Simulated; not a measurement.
OsCp(CO)2(CH2Ph) (C₁₄H₁₂O₂Os), relaxed as a singlet with RKS PBE-D4/def2-SVP, starting from the GFN2-xTB geometry. Force threshold 0.03 eV/Å.

In the def2 sets Os takes a core potential; there is no spin–orbit coupling. The restricted singlet is unstable towards broken spin symmetry in Hartree–Fock (as tested in another run); at PBE-D4/def2-SVP this wasn't settled. Another isomer (singlet) lies 0.16 eV lower at PBE0-D4/def2-TZVP; other spin states weren't run for this one.

Start:

```
atom   x (Å)   y (Å)   z (Å)
  C1   2.867  -2.309   0.731
  C2   3.369  -1.295  -0.104
  C3   2.621  -1.306  -1.316
  C4   1.691  -2.372  -1.237
  C5   1.804  -2.961   0.043
  C6   1.269   1.069   0.610
  C7   0.116  -0.879   1.910
  C8  -0.703  -0.439  -0.775
  C9  -1.509   0.736  -0.374
 C10  -2.486   0.639   0.618
 C11  -3.224   1.744   0.997
 C12  -3.007   2.971   0.391
 C13  -2.049   3.082  -0.603
 C14  -1.311   1.977  -0.982
 O15   1.404   2.197   0.794
 O16  -0.469  -0.970   2.898
Os17   1.128  -0.777   0.341
 H18   3.286  -2.617   1.676
 H19   4.242  -0.689   0.090
 H20   2.886  -0.769  -2.216
 H21   1.085  -2.743  -2.051
 H22   1.334  -3.884   0.353
 H23  -1.298  -1.355  -0.683
 H24  -0.377  -0.323  -1.814
 H25  -2.664  -0.315   1.092
 H26  -3.974   1.650   1.769
 H27  -3.584   3.834   0.688
 H28  -1.878   4.033  -1.085
 H29  -0.567   2.070  -1.760
```

(1) Estimate the energy that the relaxation releases and the steps that it takes.

(2) Does the start keep its bonding and symmetry?

(3) Predict the relaxed structure.

Results:

(1) 0.33 eV, in 14 steps; 45 s on 2 threads of AMD EPYC 7R13 on a shared host and a share (18 GiB) of an NVIDIA H100 80GB HBM3. The force fell under the threshold at step 5, but the optimiser went on and released 0.009 eV more. No frequencies were taken in this run, so the end may be a saddle point.

(2) By distances, no bond broke or formed. The bond that changes most is C3–Os17, from 2.29 to 2.33 Å (atoms count from 1).

(3) 
```xyz
29

C     2.720   -2.387    0.826
C     3.405   -1.462   -0.023
C     2.755   -1.472   -1.316
C     1.675   -2.409   -1.247
C     1.639   -2.977    0.067
C     1.562    1.152    0.296
C     0.287   -0.567    1.879
C    -0.597   -0.368   -0.861
C    -1.488    0.741   -0.401
C    -2.500    0.515    0.559
C    -3.321    1.559    1.007
C    -3.153    2.859    0.502
C    -2.158    3.099   -0.459
C    -1.339    2.053   -0.904
O     1.836    2.288    0.298
O    -0.266   -0.547    2.908
Os    1.239   -0.692    0.271
H     2.979   -2.622    1.865
H     4.283   -0.865    0.251
H     3.055   -0.893   -2.197
H     0.973   -2.635   -2.059
H     0.940   -3.743    0.422
H    -1.137   -1.336   -0.824
H    -0.270   -0.189   -1.906
H    -2.641   -0.500    0.962
H    -4.102    1.355    1.756
H    -3.797    3.679    0.854
H    -2.019    4.112   -0.868
H    -0.561    2.253   -1.658
```
Bond lengths: 12 × C–C 1.40 to 1.49 Å; 8 × C–Os 1.87 to 2.33 Å; 2 × C–O 1.17 Å; 12 × C–H 1.10 to 1.11 Å.
